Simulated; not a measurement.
The numbers below are computed, except where a source is named.
Kinetic energies: the exact non-interacting value of the Kohn-Sham orbitals and orbital-free approximations, as 100 (|E| - |E exact|)/|E exact|, negative where the magnitude is too small. Species: H 1s1; Sb [Kr] 4d10 5s2 5p3; Sr2+ [Kr]; Ar [Ar]; Os3+ [Xe] 4f14 5d5. Code: a radial shooting solver on a logarithmic mesh with Libxc functionals. Model: non-relativistic Kohn-Sham, exchange-only LDA, spin-polarised, spherical densities, point nucleus. Every spin shell is full or empty, so the densities are truly spherical. Functionals are evaluated on that one density, not self-consistently.

functional	H	Sb	Sr2+	Ar	Os3+
exact (hartree)	0.457079	6305.57	3125.44	524.517	16276.8
Thomas-Fermi	-9.18	-5.26	-5.76	-7.07	-4.72
von Weizsacker	0.00	-58.75	-54.51	-41.66	-63.97
TF + vW	+90.82	+35.99	+39.72	+51.27	+31.30
TF + vW/9	+1.93	-0.68	-0.71	-0.58	-0.72
TF + vW/5	+10.82	+2.99	+3.33	+4.60	+2.48
LC94	+1.50	+0.07	+0.05	+0.14	-0.01
APBEK	+1.38	+0.12	+0.12	+0.26	+0.02
revAPBEK	+2.27	+0.29	+0.33	+0.59	+0.16
Perdew 92	+1.95	-0.67	-0.70	-0.57	-0.71
Thakkar	+1.74	-0.58	-0.49	-0.12	-0.79
Pearson	-3.04	-0.91	-1.03	-1.43	-0.88
LKT	+61.45	+19.01	+21.31	+29.01	+16.20
PG1	+53.99	+14.93	+16.82	+23.37	+12.63
DePristo-Kress	+1.91	-0.10	-0.07	+0.06	-0.23
Ernzerhof	+5.58	-0.41	-0.38	-0.02	-0.50

Time and hardware: 5 timed runs behind this took 0.1 to 0.4 s of wall time each (median 0.25 s), on one thread (processor not recorded).
